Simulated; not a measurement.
Reaction (ligand exchange at the Sn–C bond): `N[C](=O)[SnH3]` + `OCS` → `SC[O][SnH3]` + `NC=O`

Program: an electronic-structure code. Geometries: PBE0-D4/def2-TZVP. ΔE: electronic, gas phase. CCSD(T)/CBS adds triple-zeta CCSD(T) − MP2 to the extrapolated MP2 energy (def2 sets, frozen cores). This one scheme is used for every species. Functionals use def2-TZVPP. B3LYP here is the variant with VWN-RPA as its local correlation; programs differ in this. Elements past krypton have def2 core potentials. For Sn outer-core shells are correlated without core-valence functions, which leaves a few kJ/mol of doubt a bond. Each species was taken in one conformer, which may not be the lowest.

Question: Is it downhill or uphill in electronic energy at CCSD(T)/CBS, and by how much? (Best estimate.)

Answer: Computed: Downhill: ΔE = -62.5 kJ/mol.

Question: What do these levels give: PBE-D4, r2SCAN-D4, PBE0-D4, B3LYP-D4, ωB97X-V, ωB97M-V, B2PLYP, MP2/def2-TZVPP, SCS-MP2/def2-TZVPP, CCSD(T)/def2-TZVPP, HF/def2-QZVPP, SCS-MP2/def2-QZVPP? (An estimate is asked.)

Answer: Computed: PBE-D4 -54.4, r2SCAN-D4 -61.6, PBE0-D4 -56.0, B3LYP-D4 -61.2, ωB97X-V -62.2, ωB97M-V -59.5, B2PLYP -61.0, MP2/def2-TZVPP -62.5, SCS-MP2/def2-TZVPP -64.6, CCSD(T)/def2-TZVPP -59.2, HF/def2-QZVPP -69.7, SCS-MP2/def2-QZVPP -66.5 kJ/mol.

Largest T1 diagnostic among the species: 0.016.

The D4 term adds −4.2 kJ/mol with B3LYP and −2.3 kJ/mol with PBE0; it sums over pairs of atoms, weighted by their polarisabilities, and B3LYP, whose exchange is more repulsive, gets the larger term. In def2-TZVPP, CCSD(T) changes the Hartree–Fock value by +9.5 kJ/mol (the triples alone add +0.2 kJ/mol) and MP2 changes it by +6.2 kJ/mol.

Wall-clock times of runs on species here (6 to 10 atoms): PBE-D4/def2-TZVPP single point (4 runs), 0.35 to 2.5 s each; B3LYP-D4/def2-TZVPP single point (4 runs), 0.4 to 4.4 s each; MP2/def2-QZVPP single point (3 runs), 7.5 to 21 s each; CCSD(T)/def2-TZVPP single point (4 runs), 1.8 s to 2.9 min each. They ran on 2 to 4 threads of various AMD EPYC, Arm Neoverse and Intel Xeon processors. The hosts were shared, and the program was a development build.
